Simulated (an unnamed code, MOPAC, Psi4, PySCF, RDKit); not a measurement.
Dimer: NH3 (SMILES N) (first 4 atoms) with CHF3 (SMILES FC(F)F); geometry from B3LYP-D3(BJ)/def2-TZVP, rigid monomers moved along the line of their centres of mass till N1···H9 is 3.17 Å.
(charge 0, multiplicity 1):
```json
[
 {"atom": "N", "x (Å)": "-0.0733", "y (Å)": "-0.1000", "z (Å)": "0.0294"},
 {"atom": "H", "x (Å)": "0.7195", "y (Å)": "-0.6063", "z (Å)": "-0.3493"},
 {"atom": "H", "x (Å)": "-0.9114", "y (Å)": "-0.5810", "z (Å)": "-0.2784"},
 {"atom": "H", "x (Å)": "-0.0779", "y (Å)": "0.8174", "z (Å)": "-0.4029"},
 {"atom": "F", "x (Å)": "1.3217", "y (Å)": "0.5336", "z (Å)": "4.6933"},
 {"atom": "C", "x (Å)": "0.0986", "y (Å)": "0.1562", "z (Å)": "4.2773"},
 {"atom": "F", "x (Å)": "-0.7911", "y (Å)": "1.0531", "z (Å)": "4.7416"},
 {"atom": "F", "x (Å)": "-0.1810", "y (Å)": "-1.0336", "z (Å)": "4.8407"},
 {"atom": "H", "x (Å)": "0.0579", "y (Å)": "0.0925", "z (Å)": "3.1879"}
]
```

```
level                                                     interaction energy (meV)  minus MP2/CBS(aug-cc-pVDZ, aug-cc-pVTZ) + ΔCCSD(T)/aug-cc-pVDZ  cost
--------------------------------------------------------  ------------------------  --------------------------------------------------------------  ----
UFF                                                                          -12.8                                                           101.4     -
PM6                                                                          -95.0                                                            19.1     -
PBE-D3(BJ)/def2-TZVPPD                                                      -115.9                                                            -1.7    ×1
B3LYP/6-311+G** (no counterpoise)                                           -123.6                                                            -9.4     -
B3LYP-D3(BJ)/def2-TZVPPD                                                    -113.0                                                             1.2    ×1
PBE0-D3(BJ)/def2-TZVPPD                                                     -118.6                                                            -4.5    ×1
wB97M-V/def2-TZVPPD                                                         -113.9                                                             0.3    ×3
MP2/6-31G*                                                                  -118.5                                                            -4.3     -
MP2/6-31G* (no counterpoise)                                                -151.2                                                           -37.0     -
MP2/aug-cc-pVDZ                                                             -111.6                                                             2.5     -
MP2/aug-cc-pVTZ                                                             -112.7                                                             1.5    ×1
SCS-MP2/aug-cc-pVDZ                                                         -108.2                                                             6.0     -
MP2/CBS(aug-cc-pVDZ, aug-cc-pVTZ) + ΔCCSD(T)/aug-cc-pVDZ                    -114.2                                                             0.0   ×20
SAPT0/jun-cc-pV(D+d)Z                                                       -134.2                                                           -20.0     -
```

 The comparison column counts from a level with limits of its own.

The rows run from -151.2 (MP2/6-31G* (no counterpoise)) to -12.8 meV (UFF). From aug-cc-pVDZ to aug-cc-pVTZ MP2 changes by -1.1.

Counterpoise-corrected where a basis set is named; no monomer relaxation. Rows marked so take none. RDKit's UFF carries no charges.

Frozen-core correlation. CBS: X⁻³ extrapolation of the correlation energy, Hartree–Fock from the larger set. Rows in 6-311+G**, 6-31G* carry no dispersion term and start afresh at each structure (6-31G* with six Cartesian d functions). MP2/6-31G* freezes PySCF's default core. The state that PM6 reach isn't checked.

Programs: unnamed code; MOPAC for PM6 (differences of heats of formation); Psi4 for SAPT; PySCF for 6-311+G** rows, 6-31G* rows, the dispersion terms; RDKit for the force fields. Each number belongs to the level named beside it.

Costs are rough ratios of core time to PBE/def2-TZVPPD (about 9 s over the structures, on one shared machine); a dash marks a level with no comparable run of its own.
